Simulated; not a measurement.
Results of a calculation; reference values are marked as such.
Hf8+, configuration [Kr] 4d10 4f12.5 5s2 5p3 5f0.5 (fractional occupations, a model configuration).

Code: a radial shooting solver on a logarithmic mesh with Libxc functionals. Model: non-relativistic Kohn-Sham, BP86, spin-unpolarised, spherical densities, point nucleus; relativity is left out, which matters for an element this heavy.

Energy parts (eV):
| part | energy |
|---|---|
| total | -389301.56 |
| kinetic | 389202.17 |
| electron-nucleus | -918446.42 |
| Hartree | 147830.87 |
| exchange-correlation | -7888.19 |

Orbitals (lengths in bohr, moments of r in powers of bohr; <r^-3> diverges for s and p1/2):
| orbital | occ. | eigenvalue (eV) | <r^-3> |
|---|---|---|---|
| 1s | 2 | -60346.38 | - |
| 2s | 2 | -9967.782 | - |
| 2p | 6 | -9547.794 | 13010 |
| 3s | 2 | -2357.283 | - |
| 3p | 6 | -2163.994 | 2759 |
| 3d | 10 | -1803.582 | 484.0 |
| 4s | 2 | -567.8538 | - |
| 4p | 6 | -487.9944 | 625.7 |
| 4d | 10 | -342.9658 | 94.72 |
| 4f | 12.5 | -155.2351 | 17.97 |
| 5s | 2 | -172.0045 | - |
| 5p | 3 | -146.5926 | 114.4 |
| 5f | 0.5 | -62.7617 | 2.088 |

The highest occupied level is 5f at -62.762 eV. Summed over all electrons, <r^2> = 22.15 bohr^2, which gives a Langevin (diamagnetic) susceptibility term of -17.5 x 10^-6 cm^3/mol. Virial ratio -V/T = 2.00026.

The calculation behind this took 0.13 s of wall time on one thread (processor not recorded).
